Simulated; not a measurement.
All-electron atom: Fm II in [Rn] 5f12 7s1. All-electron calculation, scalar-relativistic Kohn-Sham, BLYP, spin-polarised, spherical densities, finite nucleus; open shells are filled with parallel spins first (spin-orbit coupling, left out, can overturn this in heavy ions); Fermi nuclear charge, rms radius 5.89 fm (estimated from 0.836 A^(1/3) + 0.57 fm). Program: a radial shooting solver on a logarithmic mesh with Libxc functionals.

Radial electron density D(r) = 4 pi r^2 rho(r):

```
   r/bohr * D(r) (the largest magnitude, 197, reaches the edge; | marks zero)
 0.002458 |                        *
 0.003358 |                               *
 0.004625 |                                     *
 0.006369 |                                        *
 0.008771 |                                        *
  0.01198 |                                    *
   0.0165 |                                   *
  0.02273 |                                          *
   0.0313 |                                                     *
  0.04275 |                                                      *
  0.05888 |                                             *
  0.08108 |                                                *
   0.1117 |                                                      *
   0.1525 |                                        *
   0.2101 |                                    *
   0.2893 |                                      *
   0.3984 |                   *
   0.5443 |              *
   0.7496 |           *
    1.032 |      *
    1.422 |   *
    1.942 |*
    2.674 *
    3.683 *
    5.072 *
    6.929 *
    9.542 *
```

D(r) has 5 maxima, at r = 0.00718, 0.0373, 0.106, 0.255, 0.558 bohr, and minima at 0.0151, 0.0659, 0.183, 0.536 bohr, inside which lie 1.82, 10.69, 30.16, 64.13 electrons.

The run behind this needed 0.39 s of wall time on one thread (processor not recorded).
